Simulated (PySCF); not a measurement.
Below is a simulated gas-phase C 1s photoelectron spectrum of Cu(IH)Me, `[CH3][Cu]<-[c-]1[nH]cc[nH+]1`.

Every computed line was given a Gaussian of 0.7 eV full width at half maximum and an area set by the number of equivalent atoms; the highest printed point is 100. The calculation used delta-SCF UKS SCAN, pcX-2 on the ionised atom (unc-x2c-TZVPall on a metal), pcseg-1 elsewhere, spin-free X2C (PySCF 2.14.0).

binding energy (eV), intensity and a bar:
```
    286.7          0 
    286.8          0 
    286.9          1 
    287.0          2 #
    287.1          4 #
    287.2          8 ##
    287.3         14 ####
    287.4         21 ######
    287.5         27 ########
    287.6         32 ##########
    287.7         34 ##########
    287.8         32 ##########
    287.9         27 ########
    288.0         21 ######
    288.1         14 ####
    288.2          8 ##
    288.3          4 #
    288.4          2 #
    288.5          1 
    288.6          0 
    288.7          0 
    288.8          0 
    288.9          0 
    289.0          0 
    289.1          0 
    289.2          0 
    289.3          0 
    289.4          0 
    289.5          0 
    289.6          0 
    289.7          0 
    289.8          0 
    289.9          0 
    290.0          0 
    290.1          0 
    290.2          0 
    290.3          0 
    290.4          0 
    290.5          0 
    290.6          0 
    290.7          0 
    290.8          0 
    290.9          1 
    291.0          2 
    291.1          4 #
    291.2          8 ##
    291.3         16 #####
    291.4         29 #########
    291.5         46 ##############
    291.6         66 ####################
    291.7         84 #########################
    291.8         97 #############################
    291.9        100 ##############################
    292.0         93 ############################
    292.1         77 #######################
    292.2         58 #################
    292.3         39 ############
    292.4         23 #######
    292.5         12 ####
    292.6          6 ##
    292.7          3 #
    292.8          1 
    292.9          0
```

**Question.** Count the maxima, the lines and the sites behind this envelope.

**Answer.** The curve has 2 maxima (at 287.7 and 291.9 eV). Under it lie 3 lines from 3 inequivalent carbon sites. At this width some lines have no maximum of their own.

**Question.** Decompose the envelope and assign each component. Bonds: Cu1–C2, Cu1–C11, C2–N3, C2–N6, N3–C4, C4–C5, C5–N6. Hydrogens: H7 on N3; H8 on C4; H9 on C5; H10 on N6; H12, H13, H14 on C11.

**Answer.** 
```
position (eV)  relative area  line  atoms                  environment
       287.70              1  C 1s    C11  carbon bonded to Cu and 3 H
       291.79              1  C 1s     C2  carbon bonded to Cu and 2 N
       291.93              2  C 1s  C4/C5  carbon bonded to C, N and H
```

**Question.** What are the centre and the root-mean-square width of the whole band?

**Answer.** The area-weighted mean of the lines is 290.83 eV. Their own spread about it is 1.81 eV (rms) and each Gaussian has σ = 0.7/2.355 = 0.30 eV; the variances add, which gives 1.84 eV.

Lowest listed C 1s: C11, bonded to 3 H and Cu. Highest, 4.23 eV above it: C4/C5, bonded to N, C and H.

No satellites, vibrations or lifetime broadening are included. The first atom of each set that the bonding makes equivalent was ionised and stands for the set. The unrestricted hole states depart most from a pure doublet (⟨S²⟩ = 0.75; over 0.85 named) for C 1s of C2 (0.85) and C 1s of C4/C5 (0.90), which makes these values less certain. Geometry: PBE0-D3(BJ)/def2-SVP; no solvent, vibrations or thermal averaging. Metal 2p energies of this one-determinant scheme are less reliable than its 1s energies.

Time: 95 s wall; peak memory 0.77 GiB. Hardware: Arm Neoverse V1, one thread, shared host with 32 logical CPUs at a one-minute load of 21.
